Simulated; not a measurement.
Reactions of ClGeH3, SMILES `[Cl][GeH3]`.

Program: an electronic-structure code. Geometries: PBE0-D4/def2-TZVP. ΔE: electronic, gas phase. CBS: MP2 limit from def2 TZ/QZ plus the TZ coupled-cluster correction, frozen cores. This one scheme is used for every species. Double bonds are as drawn, so ΔE can hold a change between cis and trans. DFT in def2-TZVPP. Open shells (•) are unrestricted, without spin–orbit coupling. For Ge outer-core shells are correlated without core-valence functions, which leaves a few kJ/mol of doubt a bond. Scalar relativity is left out up to krypton. One conformer a species, not always the lowest.

```csv
reaction,B2PLYP (eV),ωB97M-V (eV),PBE-D4 (eV),r2SCAN-D4 (eV)
`[Cl][GeH3]` + `C=S` → `S=[CH][GeH3]` + HCl,0.89,0.89,0.81,0.87
`[Cl][GeH3]` + `CC[SiH](N)[SiH3]` → `C[CH2][GeH3]` + `N[SiH]([SiH3])Cl`,-0.32,-0.30,-0.30,-0.31
`[Cl][GeH3]` + `C=CC(C)(F)Cl` → `C[C](F)(Cl)[GeH3]` + `C=CCl`,1.43,1.44,1.29,1.41
`[Cl][GeH3]` + `[OH]`• → `[Cl][GeH2]`• + H₂O,-1.55,-1.58,-1.75,-1.55
`[Cl][GeH3]` + `F[C](F)F`• → `[Cl][GeH2]`• + `FC(F)F`,-1.03,-1.12,-1.03,-0.95
`[Cl][GeH3]` + `F[Si](F)(Cl)O[SiH2]Cl` → `Cl[SiH2][O][GeH2][Cl]` + `F[SiH](F)Cl`,0.77,0.80,0.74,0.82
`[Cl][GeH3]` + `F[SiH2][GeH]([F])[Cl]` → `[F][GeH]([Cl])[GeH3]` + `F[SiH2]Cl`,-0.67,-0.69,-0.63,-0.68
`[Cl][GeH3]` + `NB(O)Cl` → `NB(Cl)[O][GeH3]` + HCl,0.56,0.58,0.61,0.60
`[Cl][GeH3]` + `BNC=C` → `B[N]([GeH3])C=C` + HCl,0.83,0.80,0.81,0.83
`[Cl][GeH3]` + `[SiH3]/N=C\S` → `S/C=[N]/[GeH2][Cl]` + SiH₄,0.23,0.24,0.25,0.27
```

Give the CCSD(T)/CBS values in the same order. (Best estimate.)

The calculation gave: 0.82, -0.35, 1.40, -1.56, -1.03, 0.79, -0.70, 0.53, 0.69, 0.22 eV.

Largest T1 diagnostic: 0.016, for `C=S`.

Wall times of runs on species here (2 to 16 atoms): PBE-D4/def2-TZVPP single point (28 runs), 0.25 to 9.5 s each on 2 to 4 threads, plus one NVIDIA H100 GPU for 3 of the runs; PBE0-D4/def2-TZVP vibrational analysis (23 runs), 0.8 s to 3.4 min each on 2 to 4 threads, plus one NVIDIA H100 GPU for 2 of the runs. They ran on various AMD EPYC, Arm Neoverse and Intel Xeon processors (where recorded). Some hosts and some GPUs were shared, and the program was a development build.
